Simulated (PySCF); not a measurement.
PySCF job for Se(SiH3)2 (H6SeSi2), SMILES [SiH3][Se][SiH3], PBE/def2-TZVPD. Geometry: PBE0-D3(BJ)/def2-SVP.

```python
import numpy as np
from pyscf import gto, scf, dft, lo
from pyscf.data import radii
from pyscf.prop.polarizability import rks as pol

mol = gto.M(
    atom='''
    Se   -0.00000000   -0.00000000    0.79845853
    Si   -1.68922897   -0.00000000   -0.74221625
    H    -2.95991485    0.00000000    0.03656430
    H    -1.61960099   -1.21364764   -1.60966594
    H    -1.61960098    1.21364765   -1.60966593
    Si    1.68922897   -0.00000000   -0.74221625
    H     1.61960100    1.21364766   -1.60966592
    H     1.61960099   -1.21364764   -1.60966593
    H     2.95991486   -0.00000000    0.03656431
    ''',
    basis='def2-TZVPD',
    charge=0,
    spin=0,
    symmetry=True,
    max_memory=1600,
    verbose=4,
)
mf = dft.RKS(mol, xc='pbe').density_fit(auxbasis='def2-universal-jkfit')
mf.grids.level = 3
mf.conv_tol = 1e-10
mf.max_cycle = 100
mf.kernel()
mf.analyze()

# [left out here: the lines that compute and print the populations, bond orders and multipoles]
```

Log of the run:

```
PySCF version 2.14.0

[INPUT] verbose = 4
[INPUT] num. atoms = 9
[INPUT] num. electrons = 68
[INPUT] charge = 0
[INPUT] spin (= nelec alpha-beta = 2S) = 0
[INPUT] symmetry True subgroup None
[INPUT] Mole.unit = angstrom
[INPUT] Symbol           X                Y                Z      unit          X                Y                Z       unit  Magmom
[INPUT]  1 Se     0.000000000000   0.000000000000   0.798458530000 AA    0.000000000000   0.000000000000   1.508867943523 Bohr   0.0
[INPUT]  2 Si    -1.689228970000   0.000000000000  -0.742216250000 AA   -3.192180114981   0.000000000000  -1.402585437702 Bohr   0.0
[INPUT]  3 H     -2.959914850000   0.000000000000   0.036564300000 AA   -5.593428418533   0.000000000000   0.069096512936 Bohr   0.0
[INPUT]  4 H     -1.619600990000  -1.213647640000  -1.609665940000 AA   -3.060602302174  -2.293461651325  -3.041827778641 Bohr   0.0
[INPUT]  5 H     -1.619600980000   1.213647650000  -1.609665930000 AA   -3.060602283277   2.293461670222  -3.041827759743 Bohr   0.0
[INPUT]  6 Si     1.689228970000   0.000000000000  -0.742216250000 AA    3.192180114981   0.000000000000  -1.402585437702 Bohr   0.0
[INPUT]  7 H      1.619601000000   1.213647660000  -1.609665920000 AA    3.060602321072   2.293461689119  -3.041827740846 Bohr   0.0
[INPUT]  8 H      1.619600990000  -1.213647640000  -1.609665930000 AA    3.060602302174  -2.293461651325  -3.041827759743 Bohr   0.0
[INPUT]  9 H      2.959914860000   0.000000000000   0.036564310000 AA    5.593428437430   0.000000000000   0.069096531834 Bohr   0.0

nuclear repulsion = 329.191940573286
point group symmetry = C2v
symmetry origin: [ 8.33702689e-10  8.33702695e-10 -2.50110816e-09]
symmetry axis x: [1.00000000e+00 3.96674018e-10 4.99026450e-10]
symmetry axis y: [ 3.96674018e-10 -1.00000000e+00 -5.77664222e-10]
symmetry axis z: [-4.99026450e-10 -5.77664078e-10  1.00000000e+00]
num. orbitals of irrep A1 = 70
num. orbitals of irrep A2 = 31
num. orbitals of irrep B1 = 58
[...]
MO #161 (B1 #47), energy= 1.84557462863541 occ= 0
MO #162 (A1 #58), energy= 1.87992105036949 occ= 0
MO #163 (B1 #48), energy= 1.94324959270489 occ= 0
MO #164 (B2 #33), energy= 1.94331210193233 occ= 0
MO #165 (A2 #26), energy= 1.96188514166699 occ= 0
MO #166 (A1 #59), energy= 1.97957266818131 occ= 0
MO #167 (B1 #49), energy= 1.98265622920282 occ= 0
MO #168 (B2 #34), energy= 1.98546472823613 occ= 0
MO #169 (A2 #27), energy= 2.07848360837549 occ= 0
MO #170 (A1 #60), energy= 2.11570641330628 occ= 0
MO #171 (B1 #50), energy= 2.17392427874689 occ= 0
MO #172 (A1 #61), energy= 2.3667541893585 occ= 0
MO #173 (B1 #51), energy= 2.41771581210489 occ= 0
MO #174 (B2 #35), energy= 2.43132691794322 occ= 0
MO #175 (A1 #62), energy= 2.43585350739306 occ= 0
MO #176 (A2 #28), energy= 2.45378265698287 occ= 0
MO #177 (B1 #52), energy= 2.46767438681063 occ= 0
MO #178 (A1 #63), energy= 2.70425189777527 occ= 0
MO #179 (B1 #53), energy= 2.77550362278322 occ= 0
MO #180 (B2 #36), energy= 2.84745596162936 occ= 0
MO #181 (A1 #64), energy= 2.90122430351967 occ= 0
MO #182 (B1 #54), energy= 2.92531418256278 occ= 0
MO #183 (A2 #29), energy= 2.95515918156329 occ= 0
MO #184 (A2 #30), energy= 3.53547613167229 occ= 0
MO #185 (B2 #37), energy= 3.53779252558258 occ= 0
MO #186 (A1 #65), energy= 3.56758394350213 occ= 0
MO #187 (A1 #66), energy= 3.59897984915477 occ= 0
MO #188 (B1 #55), energy= 3.75097338286147 occ= 0
MO #189 (A1 #67), energy= 6.12710833447769 occ= 0
MO #190 (B2 #38), energy= 6.12787756068417 occ= 0
MO #191 (A2 #31), energy= 6.14442062799538 occ= 0
MO #192 (B1 #56), energy= 6.15821153555066 occ= 0
MO #193 (A1 #68), energy= 6.17651149195746 occ= 0
MO #194 (B1 #57), energy= 6.2772923981557 occ= 0
MO #195 (A1 #69), energy= 6.70178346907244 occ= 0
MO #196 (A1 #70), energy= 10.5274925016548 occ= 0
MO #197 (B1 #58), energy= 10.6652850424476 occ= 0
 ** Mulliken pop on meta-lowdin orthogonal AOs  **
 ** Mulliken pop  **
pop of  0 Se 1s           1.99997
pop of  0 Se 2s           1.99958
pop of  0 Se 3s           1.99861
pop of  0 Se 4s           1.77090
pop of  0 Se 5s           0.00265
pop of  0 Se 6s           0.00147
pop of  0 Se 7s           0.00056
pop of  0 Se 2px          1.99998
pop of  0 Se 2py          1.99998
pop of  0 Se 2pz          1.99998
pop of  0 Se 3px          1.99974
pop of  0 Se 3py          1.99979
pop of  0 Se 3pz          1.99975
pop of  0 Se 4px          1.19384
pop of  0 Se 4py          1.84672
pop of  0 Se 4pz          1.40604
pop of  0 Se 5px          0.00722
pop of  0 Se 5py          0.00266
pop of  0 Se 5pz          0.00200
pop of  0 Se 6px          0.00014
pop of  0 Se 6py          0.00070
pop of  0 Se 6pz          0.00031
pop of  0 Se 7px          0.00063
pop of  0 Se 7py          0.00026
pop of  0 Se 7pz          0.00042
pop of  0 Se 3dxy         1.99978
pop of  0 Se 3dyz         1.99979
pop of  0 Se 3dz^2        1.99976
pop of  0 Se 3dxz         1.99970
pop of  0 Se 3dx2-y2      1.99976
pop of  0 Se 4dxy         0.00016
pop of  0 Se 4dyz         0.00427
pop of  0 Se 4dz^2        0.00663
pop of  0 Se 4dxz         0.00894
pop of  0 Se 4dx2-y2      0.00261
pop of  0 Se 5dxy         0.00082
pop of  0 Se 5dyz         0.00022
pop of  0 Se 5dz^2        0.00105
pop of  0 Se 5dxz         0.00012
pop of  0 Se 5dx2-y2      0.00021
pop of  0 Se 6dxy         0.00046
pop of  0 Se 6dyz         0.00022
pop of  0 Se 6dz^2        0.00032
pop of  0 Se 6dxz         0.00002
pop of  0 Se 6dx2-y2      0.00016
pop of  0 Se 7dxy         0.00012
pop of  0 Se 7dyz         0.00023
pop of  0 Se 7dz^2        0.00021
pop of  0 Se 7dxz         0.00008
pop of  0 Se 7dx2-y2      0.00012
pop of  0 Se 4f-3         0.00070
pop of  0 Se 4f-2         0.00000
pop of  0 Se 4f-1         0.00019
pop of  0 Se 4f+0         0.00007
pop of  0 Se 4f+1         0.00007
pop of  0 Se 4f+2         0.00107
pop of  0 Se 4f+3         0.00051
pop of  1 Si 1s           1.99998
pop of  1 Si 2s           1.99956
pop of  1 Si 3s           1.12725
pop of  1 Si 4s           0.00415
pop of  1 Si 5s           0.00030
pop of  1 Si 6s           0.00016
pop of  1 Si 2px          1.99978
pop of  1 Si 2py          1.99979
pop of  1 Si 2pz          1.99978
pop of  1 Si 3px          0.77780
pop of  1 Si 3py          0.88131
pop of  1 Si 3pz          0.80375
pop of  1 Si 4px          0.00561
pop of  1 Si 4py          0.00656
pop of  1 Si 4pz          0.00758
pop of  1 Si 5px          0.00046
pop of  1 Si 5py          0.00083
pop of  1 Si 5pz          0.00059
pop of  1 Si 6px          0.00006
pop of  1 Si 6py          0.00008
pop of  1 Si 6pz          0.00006
pop of  1 Si 3dxy         0.00470
pop of  1 Si 3dyz         0.01022
pop of  1 Si 3dz^2        0.00208
pop of  1 Si 3dxz         0.00736
pop of  1 Si 3dx2-y2      0.00721
pop of  1 Si 4dxy         0.00011
pop of  1 Si 4dyz         0.00192
pop of  1 Si 4dz^2        0.00081
pop of  1 Si 4dxz         0.00171
pop of  1 Si 4dx2-y2      0.00215
pop of  1 Si 5dxy         0.00020
pop of  1 Si 5dyz         0.00072
pop of  1 Si 5dz^2        0.00013
pop of  1 Si 5dxz         0.00047
pop of  1 Si 5dx2-y2      0.00036
pop of  1 Si 4f-3         0.00012
pop of  1 Si 4f-2         0.00014
pop of  1 Si 4f-1         0.00015
pop of  1 Si 4f+0         0.00007
pop of  1 Si 4f+1         0.00022
pop of  1 Si 4f+2         0.00224
pop of  1 Si 4f+3         0.00019
pop of  2 H 1s            1.04978
pop of  2 H 2s            0.00348
pop of  2 H 3s            0.00043
pop of  2 H 2px           0.00210
pop of  2 H 2py           0.00030
pop of  2 H 2pz           0.00094
pop of  2 H 3px           0.00060
pop of  2 H 3py           0.00077
pop of  2 H 3pz           0.00088
pop of  3 H 1s            1.06530
pop of  3 H 2s            0.00330
pop of  3 H 3s            0.00085
pop of  3 H 2px           0.00046
pop of  3 H 2py           0.00207
pop of  3 H 2pz           0.00112
pop of  3 H 3px           0.00073
pop of  3 H 3py           0.00074
pop of  3 H 3pz           0.00085
pop of  4 H 1s            1.06530
pop of  4 H 2s            0.00330
pop of  4 H 3s            0.00085
pop of  4 H 2px           0.00046
pop of  4 H 2py           0.00207
pop of  4 H 2pz           0.00112
pop of  4 H 3px           0.00073
pop of  4 H 3py           0.00074
pop of  4 H 3pz           0.00085
pop of  5 Si 1s           1.99998
pop of  5 Si 2s           1.99956
pop of  5 Si 3s           1.12725
pop of  5 Si 4s           0.00415
pop of  5 Si 5s           0.00030
pop of  5 Si 6s           0.00016
pop of  5 Si 2px          1.99978
pop of  5 Si 2py          1.99979
pop of  5 Si 2pz          1.99978
pop of  5 Si 3px          0.77780
pop of  5 Si 3py          0.88131
pop of  5 Si 3pz          0.80375
pop of  5 Si 4px          0.00561
pop of  5 Si 4py          0.00656
pop of  5 Si 4pz          0.00758
pop of  5 Si 5px          0.00046
pop of  5 Si 5py          0.00083
pop of  5 Si 5pz          0.00059
pop of  5 Si 6px          0.00006
pop of  5 Si 6py          0.00008
pop of  5 Si 6pz          0.00006
pop of  5 Si 3dxy         0.00470
pop of  5 Si 3dyz         0.01022
pop of  5 Si 3dz^2        0.00208
pop of  5 Si 3dxz         0.00736
pop of  5 Si 3dx2-y2      0.00721
pop of  5 Si 4dxy         0.00011
pop of  5 Si 4dyz         0.00192
pop of  5 Si 4dz^2        0.00081
pop of  5 Si 4dxz         0.00171
pop of  5 Si 4dx2-y2      0.00215
pop of  5 Si 5dxy         0.00020
pop of  5 Si 5dyz         0.00072
pop of  5 Si 5dz^2        0.00013
pop of  5 Si 5dxz         0.00047
pop of  5 Si 5dx2-y2      0.00036
pop of  5 Si 4f-3         0.00012
pop of  5 Si 4f-2         0.00014
pop of  5 Si 4f-1         0.00015
pop of  5 Si 4f+0         0.00007
pop of  5 Si 4f+1         0.00022
pop of  5 Si 4f+2         0.00224
pop of  5 Si 4f+3         0.00019
pop of  6 H 1s            1.06530
pop of  6 H 2s            0.00330
pop of  6 H 3s            0.00085
pop of  6 H 2px           0.00046
pop of  6 H 2py           0.00207
pop of  6 H 2pz           0.00112
pop of  6 H 3px           0.00073
pop of  6 H 3py           0.00074
pop of  6 H 3pz           0.00085
pop of  7 H 1s            1.06530
pop of  7 H 2s            0.00330
pop of  7 H 3s            0.00085
pop of  7 H 2px           0.00046
pop of  7 H 2py           0.00207
pop of  7 H 2pz           0.00112
pop of  7 H 3px           0.00073
pop of  7 H 3py           0.00074
pop of  7 H 3pz           0.00085
pop of  8 H 1s            1.04978
pop of  8 H 2s            0.00348
pop of  8 H 3s            0.00043
pop of  8 H 2px           0.00210
pop of  8 H 2py           0.00030
pop of  8 H 2pz           0.00094
pop of  8 H 3px           0.00060
pop of  8 H 3py           0.00077
pop of  8 H 3pz           0.00088
 [note: PySCF takes these on meta-Lowdin orbitals]
 ** Mulliken atomic charges  **
charge of    0Se =     -0.26226
charge of    1Si =      0.34126
charge of    2H =     -0.05928
charge of    3H =     -0.07543
charge of    4H =     -0.07543
charge of    5Si =      0.34126
charge of    6H =     -0.07543
charge of    7H =     -0.07543
charge of    8H =     -0.05928
Dipole moment(X, Y, Z, Debye):  0.00000,  0.00000, -0.72378
Mulliken charges [-0.1718  0.1427 -0.0368 -0.01   -0.01    0.1427 -0.01   -0.01   -0.0368] spin [0. 0. 0. 0. 0. 0. 0. 0. 0.]
lowdin charges [ 0.208   0.1996 -0.1066 -0.0985 -0.0985  0.1996 -0.0985 -0.0985 -0.1066] spin [0. 0. 0. 0. 0. 0. 0. 0. 0.]
meta_lowdin charges [-0.2623  0.3413 -0.0593 -0.0754 -0.0754  0.3413 -0.0754 -0.0754 -0.0593] spin [0. 0. 0. 0. 0. 0. 0. 0. 0.]
IAO charges [-0.2986  0.4356 -0.0832 -0.1015 -0.1015  0.4356 -0.1015 -0.1015 -0.0832] spin [0. 0. 0. 0. 0. 0. 0. 0. 0.]
bond order Se1-Si2: Mayer 1.024, Wiberg (Lowdin) 1.697
bond order Se1-H3: Mayer 0.031, Wiberg (Lowdin) 0.168
bond order Si2-H3: Mayer 0.934, Wiberg (Lowdin) 0.941
bond order Se1-H4: Mayer 0.036, Wiberg (Lowdin) 0.163
bond order Si2-H4: Mayer 0.937, Wiberg (Lowdin) 0.928
bond order H3-H4: Mayer 0.020, Wiberg (Lowdin) 0.119
bond order Se1-H5: Mayer 0.036, Wiberg (Lowdin) 0.163
bond order Si2-H5: Mayer 0.937, Wiberg (Lowdin) 0.928
bond order H3-H5: Mayer 0.020, Wiberg (Lowdin) 0.119
bond order H4-H5: Mayer 0.018, Wiberg (Lowdin) 0.119
bond order Se1-Si6: Mayer 1.024, Wiberg (Lowdin) 1.697
bond order Si2-Si6: Mayer 0.010, Wiberg (Lowdin) 0.330
bond order Se1-H7: Mayer 0.036, Wiberg (Lowdin) 0.163
bond order Si6-H7: Mayer 0.937, Wiberg (Lowdin) 0.928
bond order Se1-H8: Mayer 0.036, Wiberg (Lowdin) 0.163
bond order Si6-H8: Mayer 0.937, Wiberg (Lowdin) 0.928
bond order H7-H8: Mayer 0.018, Wiberg (Lowdin) 0.119
bond order Se1-H9: Mayer 0.031, Wiberg (Lowdin) 0.168
bond order Si6-H9: Mayer 0.934, Wiberg (Lowdin) 0.941
bond order H7-H9: Mayer 0.020, Wiberg (Lowdin) 0.119
bond order H8-H9: Mayer 0.020, Wiberg (Lowdin) 0.119
dipole / D [ 0.      0.     -0.7238] traceless quadrupole (Buckingham) / D A [[ 3.553   0.      0.    ]
 [ 0.     -2.6417 -0.    ]
 [ 0.     -0.     -0.9114]]
ESP charges [-0.1069 -0.0099  0.0392  0.0121  0.0121 -0.0099  0.0121  0.0121  0.0392]
Isotropic polarizability 90.6732481627
Polarizability anisotropy 30.9314835544
```

The run converged.
